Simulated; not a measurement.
Species: C2S3, SMILES `S=c1sc1=S` (charge 0, multiplicity 1), formula C₂S₃.

Task: How many basis functions does frozen-core CCSD(T)/cc-pVTZ // B3LYP-D3(BJ)/def2-TZVP run with an electronic-structure code use, how many core orbitals are frozen, and how many electrons are correlated?

Result: 162 basis functions and 17 frozen orbitals, which leaves 26 correlated electrons. Core time is of the order of seconds.
